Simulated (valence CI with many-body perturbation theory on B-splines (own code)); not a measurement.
# E1 transitions of Ts35+

Computed by valence CI with perturbative core correlation (CI+MBPT): four valence electrons over a frozen Dirac-Fock core [Xe] 4f14 5d10, a basis of 7 s, 7 p, 7 d, 7 f, 4 g, 2 h functions for each j, with the one-electron correlation potential Σ1 (screened to all orders), the two-electron term Σ2, the three-electron term Σ3, Breit, model QED; selected single and double excitations, second order for the rest, scaled by the run's own slope (own B-spline code, finite nucleus).

The last digits are not significant, and no measured levels were compared; by estimate large intervals hold to a few tenths of a per cent, small ones and those within an open d or f shell to about a per cent. The start configuration was taken from a lighter ion of the sequence.

Lines 51 to 100 of 531 in falling wavelength, among levels below 532840 cm⁻¹, chosen from the strongest by gf and those to the six lowest levels. Wavelengths and rates use the calculated energies. Electric multipoles are in the length gauge, E1 and E2 with the static RPA response of the core. Weak lines are less certain than strong ones. Lines between different terms over intervals too small for the method are left out, as are lines whose strength nearly cancels. Where a level lies close to another of its J and parity, the split of strength between their lines is uncertain. The highest levels of a list are the least certain.

Levels are named by their leading jj configuration (3d3/2^4 stands for four electrons in 3d with j = 3/2), which in mixed levels can hold well under half, so a name can repeat and another be missing. Letters in brackets count levels of one name in rising energy.

```csv
λ vac (Å),Upper,Lower,A (s⁻¹),log gf,Branch %
917.8,(5f5/2^2 5f7/2^2) J=4 [g],(5f5/2^3 6s) J=5,2.54e+04,-4.54,48.1
910.4,(5f5/2 5f7/2^2 6s) J=7 [c],(5f5/2^2 5f7/2^2) J=6 [f],5.33e+04,-4.00,5.2
908.0,(5f5/2^2 5f7/2 6s) J=3 [e],(5f5/2^2 5f7/2^2) J=4 [f],7.94e+04,-4.16,4.6
903.3,(5f5/2 5f7/2^3) J=6 [d],(5f5/2^2 5f7/2 6s) J=7 [a],3.09e+04,-4.31,34.4
885.7,(5f5/2^2 5f7/2 6s) J=7 [b],(5f5/2^2 5f7/2^2) J=8 [a],1.85e+04,-4.49,3.9
885.4,(5f5/2 5f7/2^2 6s) J=6 [a],(5f5/2^2 5f7/2^2) J=7 [c],7.74e+04,-3.93,19.7
885.3,(5f5/2 5f7/2 6s^2) J=4,(5f5/2^2 5f7/2 6s) J=3 [e],2.43e+04,-4.59,1.2
883.3,(5f7/2^3 6s) J=3,(5f5/2 5f7/2^3) J=2 [d],5.90e+04,-4.32,1.0
883.2,(5f5/2 5f7/2^2 6s) J=4 [a],(5f5/2^2 5f7/2^2) J=5 [e],2.64e+04,-4.56,4.0
882.4,(5f5/2 5f7/2^2 6s) J=2 [b],(5f5/2^2 5f7/2^2) J=2 [f],1.10e+05,-4.19,4.1
868.2,(5f5/2^2 5f7/2 6s) J=3 [d],(5f5/2^2 5f7/2^2) J=3 [a],6.15e+04,-4.31,3.4
864.6,(5f5/2^3 6s) J=2 [b],(5f5/2^3 5f7/2) J=1 [a],1.42e+04,-5.10,19.3
860.5,(5f5/2 5f7/2^2 6s) J=5 [d],(5f5/2^2 5f7/2^2) J=6 [f],4.28e+04,-4.28,2.6
841.2,(5f5/2 5f7/2^2 6s) J=6 [d],(5f5/2^2 5f7/2^2) J=6 [f],3.82e+04,-4.28,3.0
840.4,(5f5/2 5f7/2^2 6s) J=4 [e],(5f5/2 5f7/2^3) J=4 [b],6.15e+04,-4.23,2.4
836.0,(5f5/2^2 5f7/2 6s) J=5 [b],(5f5/2^3 5f7/2) J=4 [c],3.42e+04,-4.40,12.4
835.3,(5f5/2 5f7/2^2 6s) J=2 [d],(5f5/2 5f7/2^3) J=1 [a],5.55e+04,-4.54,1.6
830.8,(5f5/2^2 5f7/2 6s) J=4 [b],(5f5/2^3 5f7/2) J=3 [c],9.41e+04,-4.06,5.8
827.9,(5f5/2 5f7/2^2 6s) J=2 [e],(5f5/2 5f7/2^3) J=3 [d],5.78e+04,-4.53,2.0
818.0,(5f5/2^3 6s) J=1,(5f5/2^4) J=0,4.46e+03,-5.87,0.5
816.8,(5f5/2 5f7/2^2 6s) J=3 [f],(5f5/2 5f7/2^3) J=2 [c],4.59e+04,-4.49,1.2
813.8,(5f5/2 5f7/2^2 6s) J=3 [d],(5f5/2^2 5f7/2^2) J=4 [h],6.15e+04,-4.37,1.3
812.0,(5f7/2^3 6s) J=8,(5f5/2 5f7/2^3) J=8 [b],1.06e+05,-3.75,10.0
811.2,(5f5/2^2 5f7/2 6s) J=2 [d],(5f5/2^2 5f7/2^2) J=2 [a],8.48e+04,-4.38,3.3
807.9,(5f5/2 5f7/2^2 6s) J=8 [a],(5f5/2^2 5f7/2^2) J=7 [c],4.55e+04,-4.12,5.8
806.3,(5f5/2 5f7/2^2 6s) J=5 [e],(5f5/2^2 5f7/2^2) J=4 [h],8.83e+04,-4.02,3.0
803.7,(5f5/2 5f7/2^2 6s) J=4 [b],(5f5/2^2 5f7/2^2) J=5 [e],5.24e+04,-4.34,2.4
798.9,(5f5/2^2 5f7/2 6s) J=4 [c],(5f5/2^3 5f7/2) J=3 [c],4.99e+04,-4.37,7.0
785.7,(5f7/2^3 6s) J=6,(5f5/2 5f7/2^3) J=5 [d],4.53e+04,-4.26,2.6
785.1,(5f5/2^2 5f7/2 6s) J=6 [b],(5f5/2^3 5f7/2) J=6 [b],2.44e+04,-4.53,20.0
784.2,(5f5/2 5f7/2^2 6s) J=4 [f],(5f5/2 5f7/2^3) J=4 [b],5.57e+04,-4.34,1.4
783.6,(5f5/2 5f7/2^2 6s) J=8 [a],(5f5/2^2 5f7/2^2) J=8 [c],6.47e+04,-3.99,8.2
781.7,(5f5/2 5f7/2^2 6s) J=6 [b],(5f5/2^2 5f7/2^2) J=7 [c],2.82e+04,-4.47,2.5
778.2,(5f5/2^3 6s) J=3,(5f5/2^3 5f7/2) J=4 [a],7.22e+02,-6.34,0.2
767.5,(5f7/2^3 6s) J=4,(5f5/2 5f7/2^3) J=5 [d],3.43e+04,-4.56,1.3
766.2,(5f5/2^2 5f7/2 6s) J=3 [c],(5f5/2^3 5f7/2) J=3 [c],5.00e+04,-4.51,3.4
763.2,(5f5/2 5f7/2^2 6s) J=3 [d],(5f5/2 5f7/2^3) J=3 [a],7.46e+04,-4.34,1.5
752.0,(5f5/2 5f7/2^2 6s) J=4 [a],(5f5/2^2 5f7/2^2) J=3 [c],5.65e+04,-4.37,8.5
746.8,(5f5/2 5f7/2^2 6s) J=6 [c],(5f5/2^2 5f7/2^2) J=6 [e],3.24e+04,-4.45,4.2
745.9,(5f5/2 5f7/2^2 6s) J=5 [e],(5f5/2 5f7/2^3) J=5 [a],2.84e+04,-4.58,1.0
738.1,(5f5/2 5f7/2^2 6s) J=2 [c],(5f5/2^2 5f7/2^2) J=1 [b],7.91e+04,-4.49,5.0
730.3,(5f5/2 5f7/2^2 6s) J=6 [c],(5f5/2^2 5f7/2^2) J=5 [e],8.97e+04,-4.03,11.7
728.4,(5f5/2^2 5f7/2 6s) J=5 [c],(5f5/2^2 5f7/2^2) J=6 [a],3.33e+04,-4.54,3.3
727.3,(5f5/2 5f7/2^2 6s) J=4 [f],(5f5/2^2 5f7/2^2) J=4 [h],1.30e+05,-4.03,3.3
724.7,(5f5/2 5f7/2^2 6s) J=7 [b],(5f5/2^2 5f7/2^2) J=7 [c],4.58e+04,-4.27,3.6
720.2,(5f5/2 5f7/2^2 6s) J=6 [d],(5f5/2 5f7/2^3) J=7 [a],2.94e+04,-4.53,2.3
717.8,(5f7/2^3 6s) J=7,(5f5/2 5f7/2^3) J=8 [b],3.16e+05,-3.44,13.2
715.0,(5f5/2 5f7/2^2 6s) J=6 [b],(5f5/2^2 5f7/2^2) J=5 [d],5.93e+04,-4.23,5.2
714.9,(5f5/2^2 5f7/2 6s) J=6 [c],(5f5/2^3 5f7/2) J=5 [c],8.75e+04,-4.06,10.5
713.7,(5f5/2 5f7/2^2 6s) J=3 [e],(5f5/2^2 5f7/2^2) J=4 [h],3.26e+05,-3.76,9.5
```

The run behind this took 3.9 min of wall time on one thread of Intel Xeon at 2.3 GHz. The host was shared with other jobs, which can slow a run.
